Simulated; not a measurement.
Reactions of `N[SiH2][SiH2]F`.

Isolated molecules relaxed with PBE0-D4/def2-TZVP; ΔE leaves out vibrations. CCSD(T)/CBS is the MP2 limit (def2-TZVPP, def2-QZVPP) plus CCSD(T) − MP2 in def2-TZVPP, frozen cores. This one scheme is used for every species. DFT in def2-TZVPP. For Se outer-core shells are correlated without core-valence functions, which leaves a few kJ/mol of doubt a bond. Scalar relativity is left out up to krypton. One conformer a species, not always the lowest.

| reaction | PBE0-D4 (kJ/mol) | PBE-D4 (kJ/mol) |
| --- | --- | --- |
| `N[SiH2][SiH2]F` + `N[SiH](O)F` → `N[SiH2]O[SiH](N)F` + `F[SiH3]` | -125 | -115 |
| `N[SiH2][SiH2]F` + `[SiH3][SeH]` → `N[SiH2][Se][SiH3]` + `F[SiH3]` | -85 | -81 |
| `N[SiH2][SiH2]F` + BH₃ → `B[SiH2]N` + `F[SiH3]` | 10 | 10 |
| `N[SiH2][SiH2]F` + NH₃ → `N[SiH2]N` + `F[SiH3]` | -61 | -54 |
| `N[SiH2][SiH2]F` + `O[SiH3]` → `O[SiH2][SiH2][SiH2]F` + NH₃ | 20 | 14 |
| `N[SiH2][SiH2]F` + `C=C(S)S` → `C=C(S)S[SiH2]F` + `N[SiH3]` | -70 | -66 |
| `N[SiH2][SiH2]F` + `NCN` → `NCN[SiH2]N` + `F[SiH3]` | -64 | -58 |
| `N[SiH2][SiH2]F` + `BO` → `BO[SiH2]F` + `N[SiH3]` | -96 | -86 |
| `N[SiH2][SiH2]F` + `BNC` → `BN(C)[SiH2]F` + `N[SiH3]` | -51 | -44 |
| `N[SiH2][SiH2]F` + CH₃NH₂ → `CN[SiH2][SiH2]N` + H–F | 74 | 74 |

Task: Give the CCSD(T)/CBS values in the same order. (An estimate is asked.)

Result: Computed: -143, -94, 7, -76, 33, -79, -78, -116, -69, 77 kJ/mol.

Largest T1 diagnostic: 0.014, for `BO`.

Wall-clock times of runs on species here (2 to 15 atoms): PBE-D4/def2-TZVPP single point (24 runs), 0.2 to 12 s each on 2 to 4 threads, plus one NVIDIA H100 GPU for 2 of the runs; PBE0-D4/def2-TZVP vibrational analysis (17 runs), 1.2 s to 2.7 min each on 2 to 4 threads. They ran on various AMD EPYC and Arm Neoverse processors (where recorded). Some hosts and some GPUs were shared, so the times are rough. The program was a development build.
